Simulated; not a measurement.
`C[S][Zn][Cl]` + H₂S → `[SH][Zn][Cl]` + CH₃SH at 400 K and 1 bar (ligand exchange at a Zn–S bond).

Isolated molecules relaxed with PBE0-D4/def2-TZVP; ΔE leaves out vibrations. CCSD(T)/CBS adds triple-zeta CCSD(T) − MP2 to the extrapolated MP2 energy (def2 sets, frozen cores). This one scheme is used for every species. Scalar relativity is left out up to krypton. Each species was taken in one conformer, which may not be the lowest.

| species | CCSD(T)/CBS energy (Eh) | H − E (kJ/mol) | S (J/(mol·K)) |
| --- | --- | --- | --- |
| `C[S][Zn][Cl]` | -2675.87800 | 134.3 | 376.1 |
| H₂S | -398.97279 | 53.4 | 215.9 |
| `[SH][Zn][Cl]` | -2636.62673 | 48.8 | 326.2 |
| CH₃SH | -438.22835 | 138.7 | 269.4 |

H − E and S are ideal-gas, rigid-rotor, harmonic terms from PBE0-D4/def2-TZVP, for one conformer and one mirror image of each species. 1 Eh = 2625.50 kJ/mol, R = 8.31446 J/(mol·K).

Question: By hand: ΔE, ΔH, ΔS and ΔG.

Answer: ΔE = (-2636.62673) + (-438.22835) − (-2675.87800) − (-398.97279) = -0.00429 Eh = -11.3 kJ/mol. Δ(H − E) = 48.8 + 138.7 − 134.3 − 53.4 = -0.2, so ΔH = -11.5 kJ/mol. ΔS = 326.2 + 269.4 − 376.1 − 215.9 = 3.6 J/(mol·K). ΔG = -11.5 − 400 × (3.6)/1000 = -12.9 kJ/mol.

Question: By hand: the equilibrium constant, and the temperature at which ΔG would vanish if ΔH and ΔS stayed fixed.

Answer: log₁₀ K = −ΔG/(RT ln 10) = 1.7. ΔH and −TΔS have one sign here, so there is no such temperature.

The number of gas molecules stays the same, so ΔS is small and ΔH decides. A doubt of 5 kJ/mol in ΔE shifts log₁₀ K by 0.7 here. Other conformers and mirror images would add mixing entropy, several J/(mol·K) or more a flexible species. These are equilibria of isolated gas molecules and say nothing of rates. Largest T1 diagnostic: 0.014 (customary marks: 0.02 for closed shells, 0.045 for open ones).

ΔS is within the doubt of such terms, so its sign, and with it that verdict, could turn.

Wall times of runs on species here (3 to 7 atoms): PBE0-D4/def2-TZVP relaxation (4 runs), 0.6 to 20 s each; PBE0-D4/def2-TZVP vibrational analysis (4 runs), 2.9 to 54 s each. They ran on 2 to 4 threads of Arm Neoverse V2 or Intel Xeon 6975P-C (where recorded). Some hosts were shared with other jobs. The program was a development build.
